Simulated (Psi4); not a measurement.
CH5F2GaS, singlet, at a GFN2-xTB geometry (such geometries of metal compounds can be far from the true shape); PBE0/3-21G run with Psi4.

The Psi4 input:
```
memory 2 GB

molecule {
0 1
Ga    0.21715061    0.48828606    0.10962516
F     1.78780479   -0.34152341    0.03916066
F    -0.43117194    0.27001570    1.74999396
C    -0.29699935    2.01574916   -1.09932474
H    -1.36057404    2.21520950   -0.99162410
H    -0.07048329    1.75128814   -2.12965515
H     0.26501598    2.90847611   -0.82878791
S    -0.94264917   -1.82234926   -0.57618193
H     0.27576167   -2.34779991   -0.46197920
H    -1.18670198   -1.95737900    0.72613449
}

set {
  basis 3-21g
}

energy('pbe0')
print_variables()
```

The log (banner, timings and long lists left out):

```
   => Loading Basis Set <=

    Name: 3-21G
    Role: ORBITAL
    Keyword: BASIS

         ---------------------------------------------------------
                                   SCF
               by Justin Turney, Rob Parrish, Andy Simmonett
                          and Daniel G. A. Smith
                              RKS Reference
         ---------------------------------------------------------

  ==> Geometry <==

    Molecular point group: c1
    Full point group: C1

    Geometry (in Angstrom), charge = 0, multiplicity = 1:

       Center              X                  Y                   Z               Mass
    ------------   -----------------  -----------------  -----------------  -----------------
         GA           0.185435724625     0.483082064326     0.069744865051    68.925573500000
         F            1.756089904625    -0.346727405674    -0.000719634949    18.998403162730
         F           -0.462886825375     0.264811704326     1.710113665051    18.998403162730
         C           -0.328714235375     2.010545164326    -1.139205034949    12.000000000000
         H           -1.392288925375     2.210005504326    -1.031504394949     1.007825032230
         H           -0.102198175375     1.746084144326    -2.169535444949     1.007825032230
         H            0.233301094625     2.903272114326    -0.868668204949     1.007825032230
         S           -0.974364055375    -1.827553255674    -0.616062224949    31.972071174400
         H            0.244046784625    -2.353003905674    -0.501859494949     1.007825032230
         H           -1.218416865375    -1.962582995674     0.686254195051     1.007825032230

  Running in c1 symmetry.

  Rotational constants: A =      0.09607  B =      0.05652  C =      0.05429 [cm^-1]
  Rotational constants: A =   2880.17131  B =   1694.56811  C =   1627.54918 [MHz]
  Nuclear repulsion =  481.174558258874697

  Charge       = 0
  Multiplicity = 1
  Electrons    = 76
  Nalpha       = 38
  Nbeta        = 38

  ==> Algorithm <==

  SCF Algorithm Type is DF.
  DIIS enabled.
  MOM disabled.
  Fractional occupation disabled.
  Guess Type is SAD.
  Energy threshold   = 1.00e-06
  Density threshold  = 1.00e-06
  Integral threshold = 1.00e-12

  ==> Primary Basis <==

  Basis Set: 3-21G
    Blend: 3-21G
    Number of shells: 42
    Number of basis functions: 73
    Number of Cartesian functions: 73
    Spherical Harmonics?: false
    Max angular momentum: 2

  ==> DFT Potential <==

   => LibXC <=

    Version 7.1.2
    S. Lehtola, C. Steigemann, M. J. T. Oliveira, and M. A. L. Marques,  SoftwareX 7, 1–5 (2018) (10.1016/j.softx.2017.11.002)

   => Composite Functional: PBE0 <=

    PBE0 Hyb-GGA Exchange-Correlation Functional

    C. Adamo and V. Barone,  J. Chem. Phys. 110, 6158 (1999) (10.1063/1.478522)
    M. Ernzerhof and G. E. Scuseria,  J. Chem. Phys. 110, 5029 (1999) (10.1063/1.478401)

    Deriv               =              1
    GGA                 =           TRUE
    Meta                =          FALSE

    Exchange Hybrid     =           TRUE
    MP2 Hybrid          =          FALSE

   => Exchange Functionals <=

    0.7500   Perdew, Burke & Ernzerhof

   => Exact (HF) Exchange <=

    0.2500               HF

   => Correlation Functionals <=

    1.0000   Perdew, Burke & Ernzerhof

   => LibXC Density Thresholds  <==

    XC_HYB_GGA_XC_PBEH:  1.00E-15

   => Molecular Quadrature <=

    Radial Scheme          =       TREUTLER
    Pruning Scheme         =           NONE
    Nuclear Scheme         =       TREUTLER

    Blocking Scheme        =         OCTREE
    BS radius alpha        =              1
    Pruning alpha          =              1
    Radial Points          =             75
    Spherical Points       =            302
    Total Points           =         216287
    Total Blocks           =           1674
    Max Points             =            256
    Max Functions          =             69
    Weights Tolerance      =       1.00E-15

[...]
  Using in-core AOs.

  ==> MemDFJK: Density-Fitted J/K Matrices <==

    J tasked:                   Yes
    K tasked:                   Yes
    wK tasked:                   No
    Algorithm:                 Core
    Schwarz Cutoff:           1E-12
    Mask sparsity (%):       7.2059
    Fitting Condition:        1E-10

   => Auxiliary Basis Set <=

  Basis Set: (3-21G AUX)
    Blend: DEF2-UNIVERSAL-JKFIT
    Number of shells: 203
    Number of basis functions: 901
    Number of Cartesian functions: 901
    Spherical Harmonics?: false
    Max angular momentum: 5

  Minimum eigenvalue in the overlap matrix is 1.6887817546E-02.
  Reciprocal condition number of the overlap matrix is 3.8643212627E-03.
    Using symmetric orthogonalization.

  ==> Pre-Iterations <==

  SCF Guess: Superposition of Atomic Densities via on-the-fly atomic UHF (no occupation information).

   -------------------------
    Irrep   Nso     Nmo
   -------------------------
     A         73      73
   -------------------------
    Total      73      73
   -------------------------

  ==> Iterations <==

                           Total Energy        Delta E     RMS |[F,P]|

   @DF-RKS iter SAD: -2546.43061525375197   -2.54643e+03   0.00000e+00
   @DF-RKS iter   1: -2550.08868984216997   -3.65807e+00   1.47753e-02 ADIIS/DIIS
   @DF-RKS iter   2: -2550.50028379228888   -4.11594e-01   6.65922e-03 ADIIS/DIIS
   @DF-RKS iter   3: -2550.61768020410454   -1.17396e-01   3.31822e-03 ADIIS/DIIS
   @DF-RKS iter   4: -2550.63818582832801   -2.05056e-02   1.04799e-03 ADIIS/DIIS
   @DF-RKS iter   5: -2550.64013593408708   -1.95011e-03   1.81466e-04 ADIIS/DIIS
   @DF-RKS iter   6: -2550.64021385958858   -7.79255e-05   3.74087e-05 DIIS
   @DF-RKS iter   7: -2550.64021779763652   -3.93805e-06   8.79118e-06 DIIS
   @DF-RKS iter   8: -2550.64021803981132   -2.42175e-07   1.30305e-06 DIIS
   @DF-RKS iter   9: -2550.64021804538925   -5.57793e-09   1.05679e-07 DIIS
  Energy and wave function converged.

  ==> Post-Iterations <==

   Electrons on quadrature grid:
      Ntotal   =   75.9999737496 ; deviation = -2.625e-05

    Orbital Energies [Eh]
    ---------------------

    Doubly Occupied:

[...]
    Virtual:

[...]
    Final Occupation by Irrep:
              A
    DOCC [    38 ]
    NA   [    38 ]
    NB   [    38 ]

  @DF-RKS Final Energy: -2550.64021804538925

   => Energetics <=

    Nuclear Repulsion Energy =            481.1745582588746970
    One-Electron Energy =               -4514.6158388369667591
    Two-Electron Energy =                1579.7103903914637613
    DFT Exchange-Correlation Energy =     -96.9093278587613014
    Empirical Dispersion Energy =           0.0000000000000000
    VV10 Nonlocal Energy =                  0.0000000000000000
    Total Energy =                      -2550.6402180453892470

Computation Completed

Properties will be evaluated at   0.000000,   0.000000,   0.000000 [a0]

Properties computed using the SCF density matrix

 Multipole Moments:

 ------------------------------------------------------------------------------------
     Multipole            Electronic (a.u.)      Nuclear  (a.u.)        Total (a.u.)
 ------------------------------------------------------------------------------------

 L = 1.  Multiply by 2.5417464519 to convert [e a0] to [Debye]
 Dipole X            :          4.0146622           -4.5548659           -0.5402036
 Dipole Y            :          0.3140407           -0.7473934           -0.4333527
 Dipole Z            :          5.1427445           -5.7275748           -0.5848304
 Magnitude           :                                                    0.9064442

 ------------------------------------------------------------------------------------

  Variable Map:
  ----------------------------------------------------------------------------
[...]
  Array Variable Map:
  ----------------------------------------------------------------------------
[...]
[...]
```
